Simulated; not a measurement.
Born–Oppenheimer molecular dynamics of ClH3Sn (5 atoms, charge 0, multiplicity 1). It starts at the highest image of a converged band, a first-order saddle point between two minima.

These are results of an electronic-structure code, RKS PBE/def2-SVP, not measurements.

| Item | Value |
| --- | --- |
| ensemble | NVE (velocity Verlet) |
| time step | 0.5 fs |
| steps asked | 200 |
| starting velocities drawn for | 100 K |
| seed | 2707 |

Frames 0.5 fs apart, positions in Å, forces in eV/Å.

Velocities at 65 fs (Å/ps):

```
Sn -1.49 0.07 -0.05
Cl 4.38 -0.04 1.66
H 47.11 0.18 64.06
H -9.84 21.06 -59.75
H -15.98 -27.68 -57.08
```

```xyz
5
Properties=species:S:1:pos:R:3:forces:R:3 time_fs=65 energy_less_start_eV=-0.784 T=2121
Sn 0.304 0.001 -0.344 -1.38 -0.22 -1.36
Cl 1.135 -0.001 1.700 1.85 0.00 3.59
H 1.779 -0.040 -1.250 -0.51 0.03 -0.40
H -0.709 1.340 0.059 -0.04 0.29 -0.91
H -0.725 -1.351 0.061 0.07 -0.11 -0.93
5
Properties=species:S:1:pos:R:3:forces:R:3 time_fs=65.5 energy_less_start_eV=-0.825 T=2226
Sn 0.303 0.001 -0.344 -1.36 -0.26 -1.33
Cl 1.137 -0.001 1.701 1.76 0.00 3.53
H 1.802 -0.040 -1.218 -0.55 0.03 -0.42
H -0.714 1.351 0.028 0.01 0.22 -0.87
H -0.733 -1.365 0.032 0.15 0.00 -0.90
5
Properties=species:S:1:pos:R:3:forces:R:3 time_fs=66 energy_less_start_eV=-0.865 T=2330
Sn 0.302 0.001 -0.345 -1.34 -0.29 -1.31
Cl 1.139 -0.001 1.702 1.65 0.00 3.46
H 1.823 -0.039 -1.188 -0.60 0.03 -0.44
H -0.719 1.363 -0.005 0.06 0.15 -0.84
H -0.741 -1.379 0.000 0.22 0.10 -0.87
5
Properties=species:S:1:pos:R:3:forces:R:3 time_fs=66.5 energy_less_start_eV=-0.904 T=2429
Sn 0.302 0.001 -0.345 -1.31 -0.31 -1.30
Cl 1.142 -0.001 1.703 1.55 0.01 3.39
H 1.843 -0.039 -1.159 -0.64 0.03 -0.47
H -0.724 1.374 -0.040 0.11 0.07 -0.80
H -0.748 -1.392 -0.034 0.29 0.20 -0.83
5
Properties=species:S:1:pos:R:3:forces:R:3 time_fs=67 energy_less_start_eV=-0.940 T=2524
Sn 0.301 0.001 -0.345 -1.29 -0.32 -1.29
Cl 1.145 -0.001 1.705 1.45 0.01 3.31
H 1.862 -0.039 -1.130 -0.68 0.03 -0.49
H -0.728 1.386 -0.077 0.17 -0.01 -0.76
H -0.754 -1.406 -0.070 0.35 0.29 -0.78
5
Properties=species:S:1:pos:R:3:forces:R:3 time_fs=67.5 energy_less_start_eV=-0.975 T=2614
Sn 0.300 0.001 -0.345 -1.26 -0.33 -1.29
Cl 1.147 -0.001 1.707 1.34 0.01 3.23
H 1.879 -0.038 -1.103 -0.71 0.03 -0.51
H -0.733 1.398 -0.116 0.22 -0.09 -0.71
H -0.759 -1.418 -0.107 0.41 0.38 -0.73
5
Properties=species:S:1:pos:R:3:forces:R:3 time_fs=68 energy_less_start_eV=-1.008 T=2699
Sn 0.299 0.001 -0.345 -1.23 -0.32 -1.30
Cl 1.150 -0.001 1.709 1.24 0.01 3.15
H 1.894 -0.038 -1.077 -0.74 0.03 -0.53
H -0.736 1.410 -0.157 0.27 -0.18 -0.65
H -0.764 -1.430 -0.147 0.46 0.46 -0.67
5
Properties=species:S:1:pos:R:3:forces:R:3 time_fs=68.5 energy_less_start_eV=-1.039 T=2778
Sn 0.298 0.001 -0.345 -1.20 -0.31 -1.32
Cl 1.153 -0.001 1.711 1.13 0.01 3.06
H 1.908 -0.037 -1.052 -0.76 0.03 -0.55
H -0.739 1.421 -0.199 0.33 -0.26 -0.59
H -0.767 -1.440 -0.188 0.51 0.53 -0.60
5
Properties=species:S:1:pos:R:3:forces:R:3 time_fs=69 energy_less_start_eV=-1.067 T=2851
Sn 0.297 0.001 -0.345 -1.17 -0.30 -1.34
Cl 1.156 -0.001 1.714 1.03 0.01 2.97
H 1.920 -0.036 -1.029 -0.77 0.03 -0.57
H -0.741 1.432 -0.242 0.37 -0.33 -0.53
H -0.769 -1.450 -0.231 0.54 0.59 -0.53
5
Properties=species:S:1:pos:R:3:forces:R:3 time_fs=69.5 energy_less_start_eV=-1.093 T=2918
Sn 0.296 0.001 -0.346 -1.14 -0.28 -1.36
Cl 1.159 -0.001 1.717 0.92 0.01 2.88
H 1.930 -0.036 -1.007 -0.77 0.03 -0.60
H -0.743 1.442 -0.287 0.42 -0.40 -0.46
H -0.770 -1.457 -0.274 0.57 0.64 -0.46
5
Properties=species:S:1:pos:R:3:forces:R:3 time_fs=70 energy_less_start_eV=-1.118 T=2981
Sn 0.295 0.001 -0.346 -1.10 -0.25 -1.40
Cl 1.162 -0.001 1.720 0.82 0.01 2.79
H 1.938 -0.035 -0.986 -0.77 0.03 -0.62
H -0.743 1.450 -0.333 0.46 -0.47 -0.39
H -0.770 -1.464 -0.319 0.59 0.68 -0.39
5
Properties=species:S:1:pos:R:3:forces:R:3 time_fs=70.5 energy_less_start_eV=-1.140 T=3038
Sn 0.294 0.001 -0.346 -1.07 -0.22 -1.43
Cl 1.165 -0.001 1.723 0.72 0.01 2.69
H 1.944 -0.034 -0.967 -0.76 0.03 -0.64
H -0.742 1.458 -0.379 0.49 -0.53 -0.31
H -0.768 -1.468 -0.365 0.61 0.71 -0.31
```

Of the whole run (100 fs, mean temperature of the second half 2160 K): The conserved energy stayed within 0.15 meV per atom of its start (net change -0.11 meV per atom), so the integration is sound. The kinetic energy rose, since the run started high on the potential surface and went downhill. A run of 0.1 ps of so small a system gives no equilibrium averages. The orbitals stay closed-shell, which can raise the energy where a bond breaks towards radicals; this wasn't checked here.

The run took 2.3 min on 1 thread of Intel(R) Xeon(R) Platinum 8488C (Sapphire Rapids), on a shared host, peak memory 0.11 GiB.
